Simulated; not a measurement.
```xyz
10

C     0.2749    1.8851    0.6509
N    -0.0954    0.7067    0.8793
Si   -0.5848   -0.4991   -0.2580
N     0.3442   -1.9185   -0.1865
Cl   -0.4039    0.2011   -2.1944
H     0.5588    2.5460    1.4781
H     0.3394    2.3200   -0.3574
H    -2.0032   -0.7839    0.0325
H     0.3604   -2.4754    0.6527
H     1.2096   -1.9821   -0.6970
```

Charge 0, multiplicity 1.

Task: List the PBE/def2-TZVPP orbital energies in eV (the Gaussian-basis code of the program). (An estimate is asked.)

Result: The calculation gave: Occupied: -2738.69, -1780.61, -380.38, -380.23, -270.50, -249.27, -189.95, -189.81, -189.80, -138.19, -95.00, -94.89, -94.88, -22.61, -21.40, -20.18, -15.47, -13.19, -12.44, -11.69, -10.76, -10.08, -9.35, -8.37, -7.84, -7.62, -6.48, -5.90. Lowest empty: -2.18, 0.06, 0.30, 1.26, 1.40, 1.61, 1.96, 2.17.
